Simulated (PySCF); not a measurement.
The metal is changed in [M(H2O)6]3+. Isolated molecules, 0 K electronic values unless said otherwise. One relaxed conformer stands for each flexible species; it need not be the lowest. Multiplicities are imposed; where one is given, others were not computed.

The charge on the central atom (Mulliken) from two functionals at the same geometries (r2SCAN-D4/def2-SVP), both in PySCF: PBE-D3(BJ)/def2-TZVP and B3LYP-D3(BJ)/def2-TZVP. B3LYP has the VWN-RPA correlation part, as in Gaussian. 

```tsv
species	PBE-D3(BJ)/def2-TZVP (e)
M = Sc, multiplicity 1 ([Sc(H2O)6]3+)	1.41
M = Rh, multiplicity 1	0.63
M = Ir, multiplicity 1 ([Ir(H2O)6]3+)	0.85
```

Problem. What does B3LYP-D3(BJ)/def2-TZVP give for each?

Solution. 
- M = Sc, multiplicity 1 ([Sc(H2O)6]3+): 1.62
- M = Rh, multiplicity 1: 0.90
- M = Ir, multiplicity 1 ([Ir(H2O)6]3+): 1.08
Over these rows, drawn at random from the members with no instability flagged (it was tested for open shells, ions and some series alone), PBE minus B3LYP-D3(BJ): mean -0.23 e, from -0.27 e to -0.21 e.
